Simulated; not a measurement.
All-electron atom: Al3+ in 1s1.75 2s2 2p6 3d0.25 (fractional occupations, a model configuration).

All-electron calculation, Dirac Kohn-Sham, PBEsol, spin-unpolarised, spherical densities, finite nucleus; open shells fill j = l - 1/2 first; Fermi nuclear charge, rms radius 3.061 fm. Program: a radial shooting solver on a logarithmic mesh with Libxc functionals.

Energy parts (hartree):
part                      energy
total                 -226.07090
kinetic                226.53022
electron-nucleus      -530.09813
Hartree                 93.81708
exchange-correlation   -16.32007

Orbitals (lengths in bohr, moments of r in powers of bohr):
\begin{tabular}{lrrrr}
orbital & occ. & eigenvalue (hartree) & <1/r> & <r> \\ \hline
1s1/2 & 1.75 & -57.96232 & 12.68 & 0.1196 \\
2s1/2 & 2 & -5.49335 & 2.389 & 0.6132 \\
2p1/2 & 2 & -4.11553 & 2.291 & 0.5787 \\
2p3/2 & 4 & -4.09772 & 2.280 & 0.5808 \\
3s1/2 & 0 & -1.27317 & 0.6829 & 2.016 \\
3p1/2 & 0 & -1.00369 & 0.6016 & 2.252 \\
3p3/2 & 0 & -1.00194 & 0.6002 & 2.257 \\
3d3/2 & 0.25 & -0.66235 & 0.4362 & 2.751 \\
3d5/2 & 0 & -0.66229 & 0.4361 & 2.752 \\
\end{tabular}

The highest occupied level is 3d3/2 at -18.024 eV. The configuration is held as typed, so some empty levels lie below it. The density falls to 0.001 e/bohr^3 at r = 2.70 bohr.

Cost: the calculation behind this needed 0.06 s of wall time on one thread (processor not recorded).
